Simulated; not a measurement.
Two structures of C2H8BNO, singlet, reached by relaxing down either side of one saddle point (PBE0-D4/def2-TZVP). Energies are electronic, without zero-point energy. Program: an electronic-structure code. Basis: def2-TZVPP and def2-QZVPP. Cores are frozen in the correlated methods. Extrapolation: Hartree–Fock as exp(−7.88 √X), correlation as X^−2.97. First:

B1  (0.608, 0.222, -0.007)
N2  (1.957, 0.617, 0.008)
O3  (0.364, -1.077, 0.373)
C4  (-0.938, -1.601, 0.403)
H5  (-1.580, -1.057, 1.105)
C6  (-0.542, 1.213, -0.434)
H7  (2.261, 1.538, -0.248)
H8  (2.695, -0.009, 0.279)
H9  (-1.410, -1.578, -0.585)
H10  (-0.875, -2.640, 0.730)
H11  (-0.169, 2.203, -0.703)
H12  (-1.100, 0.826, -1.292)
H13  (-1.273, 1.343, 0.371)
(Å)

Second:

| atom | x (Å) | y (Å) | z (Å) |
| --- | --- | --- | --- |
| B1 | -0.1033 | -0.1201 | -0.1645 |
| N2 | 1.3501 | 0.0984 | 0.5762 |
| O3 | -0.0133 | -1.2803 | -0.9903 |
| C4 | -0.7667 | -1.4514 | 0.2364 |
| H5 | 1.2747 | 0.6027 | 1.4542 |
| C6 | -0.7054 | 1.2776 | -0.6142 |
| H7 | 1.9878 | 0.6082 | -0.0302 |
| H8 | 1.7479 | -0.8195 | 0.7531 |
| H9 | -1.8294 | -1.6301 | 0.0760 |
| H10 | -0.3246 | -2.1761 | 0.9259 |
| H11 | -0.8600 | 1.9764 | 0.2164 |
| H12 | -0.0774 | 1.7894 | -1.3555 |
| H13 | -1.6800 | 1.1248 | -1.0837 |

(1) Which bonds change from the first to the second?

(2) Give the saddle point's structure and its height above each. (Judge from chemistry; the value comes from the calculation.)

The T1 diagnostic stays at or below 0.012.

Results:

(1) C₂H₈BNO ([CH3][O][B]([CH3])[NH2]) → C₂H₅BO ([CH3][B]1[CH2][O]1) + NH₃ (still joined by a long B–N bond); bonds formed: B1–C4, N2–H5; bonds broken: C4–H5; bonds weakened to dative contacts: B1–N2.

(2) By the calculation: 331.5 kJ/mol above the first and 134.3 kJ/mol above the second (CCSD(T) at an estimated basis limit (MP2 extrapolated from triple and quadruple zeta, plus CCSD(T) − MP2 in triple zeta)).
```json
{"atom": "B1", "x (Å)": "0.0867", "y (Å)": "-0.0627", "z (Å)": "-0.3123"}
{"atom": "N2", "x (Å)": "1.4301", "y (Å)": "0.1110", "z (Å)": "0.5026"}
{"atom": "O3", "x (Å)": "-0.0895", "y (Å)": "-1.3376", "z (Å)": "-0.8664"}
{"atom": "C4", "x (Å)": "-0.6456", "y (Å)": "-1.3454", "z (Å)": "0.4684"}
{"atom": "H5", "x (Å)": "0.4218", "y (Å)": "-0.4564", "z (Å)": "1.0739"}
{"atom": "C6", "x (Å)": "-0.6556", "y (Å)": "1.2508", "z (Å)": "-0.7597"}
{"atom": "H7", "x (Å)": "1.7117", "y (Å)": "1.0413", "z (Å)": "0.7664"}
{"atom": "H8", "x (Å)": "2.2050", "y (Å)": "-0.4749", "z (Å)": "0.2279"}
{"atom": "H9", "x (Å)": "-1.7338", "y (Å)": "-1.3174", "z (Å)": "0.5048"}
{"atom": "H10", "x (Å)": "-0.2273", "y (Å)": "-2.1603", "z (Å)": "1.0646"}
{"atom": "H11", "x (Å)": "-0.6978", "y (Å)": "2.0130", "z (Å)": "0.0241"}
{"atom": "H12", "x (Å)": "-0.1279", "y (Å)": "1.6956", "z (Å)": "-1.6115"}
{"atom": "H13", "x (Å)": "-1.6778", "y (Å)": "1.0433", "z (Å)": "-1.0827"}
```

Labels in which every atom is bracketed show which atoms are joined, not bond orders.

For scale, one of the runs: CCSD(T)/def2-TZVPP, 267 basis functions, launched by `dft run in.yaml --threads 8 --pin off --events-out ev --progress --plain --max-ram 19148MiB`. Hardware: 8 CPU threads of an Intel Xeon Platinum 8488C, shared host. Wall time 58 s; peak host memory 7.2 GiB.
